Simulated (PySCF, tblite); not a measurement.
Isomers of C6H4ClFO2S, one GFN2-xTB conformer each. Single-point energies are computed at PBE0/pcSseg-1 (PySCF, gas phase, no added dispersion term), electronic only.

| SMILES | GFN2-xTB relative energy (kcal/mol) |
| --- | --- |
| O=S(=O)(Cl)c1cccc(F)c1 | 0.5 |
| O=S(=O)(Cl)c1ccccc1F | 2.4 |
| O=S(=O)(Cl)c1ccc(F)cc1 | 0.0 |

Conformers: `[O:1]=[S:2](=[O:3])([Cl:4])[c:5]1[cH:6][cH:7][cH:8][c:9]([F:10])[cH:11]1` with O1–S2–C5–C6 159°; `[O:1]=[S:2](=[O:3])([Cl:4])[c:5]1[cH:6][cH:7][cH:8][cH:9][c:10]1[F:11]` with O1–S2–C5–C6 -135°; `[O:1]=[S:2](=[O:3])([Cl:4])[c:5]1[cH:6][cH:7][c:8]([F:9])[cH:10][cH:11]1` with O1–S2–C5–C6 159°.

Question: What does PBE0/pcSseg-1 give for the same structures?

Answer: 
```
                SMILES  PBE0/pcSseg-1 E (Eh)  PBE0/pcSseg-1 (kcal/mol)  GFN2-xTB (kcal/mol)  point group
O=S(=O)(Cl)c1ccc(F)cc1           -1338.76379                       0.0                  0.0           Cs
O=S(=O)(Cl)c1cccc(F)c1           -1338.76203                       1.1                  0.5           C1
  O=S(=O)(Cl)c1ccccc1F           -1338.75673                       4.4                  2.4           C1
```

Both levels put the same isomer lowest; measured from each level's own lowest isomer, the values differ by up to 2.0 kcal/mol (O=S(=O)(Cl)c1ccccc1F: 2.4 against 4.4). Neighbours under 2.5 kcal/mol apart (O=S(=O)(Cl)c1ccc(F)cc1 and O=S(=O)(Cl)c1cccc(F)c1) can change places with a better method, another conformer or zero-point energy.

Question: Which frontier levels, dipoles and rotational constants go with these structures?

Answer: 
```json
{"SMILES": "O=S(=O)(Cl)c1ccc(F)cc1", "HOMO (eV, PBE0/pcSseg-1)": "-8.33", "LUMO (eV)": "-2.08", "dipole (D)": "3.70", "A, B, C (MHz)": "1947, 469.5, 462.6"}
{"SMILES": "O=S(=O)(Cl)c1cccc(F)c1", "HOMO (eV, PBE0/pcSseg-1)": "-8.26", "LUMO (eV)": "-2.25", "dipole (D)": "4.48", "A, B, C (MHz)": "1575, 541.8, 498.5"}
{"SMILES": "O=S(=O)(Cl)c1ccccc1F", "HOMO (eV, PBE0/pcSseg-1)": "-8.23", "LUMO (eV)": "-2.07", "dipole (D)": "5.63", "A, B, C (MHz)": "1492, 688.0, 588.5"}
```

Question: What happens when harmonic zero-point energies from GFN2-xTB frequencies are added?

Answer: 
```csv
SMILES,ZPE (kcal/mol),electronic (kcal/mol),with ZPE (kcal/mol)
O=S(=O)(Cl)c1ccc(F)cc1,56.4,0.0,0.0
O=S(=O)(Cl)c1cccc(F)c1,56.4,1.1,1.1
O=S(=O)(Cl)c1ccccc1F,56.5,4.4,4.6
```

The zero-point energies span 0.1 kcal/mol. The order is unchanged.

Question: As an exercise, what shares would exp(−E/RT) give at 500 K from these electronic energies alone (no entropy, no degeneracies)?

Answer: RT = 0.994 kcal/mol: O=S(=O)(Cl)c1ccc(F)cc1 74.5 %, O=S(=O)(Cl)c1cccc(F)c1 24.6 %, O=S(=O)(Cl)c1ccccc1F 0.9 %.

Wall time of the runs with 15 atoms in the input, where recorded: PBE0/pcSseg-1 NMR shielding in PySCF (3 runs), 35 to 79 s each. They ran on one thread of Arm Neoverse N1 or Arm Neoverse V2 (where recorded). Some hosts were shared with other jobs.
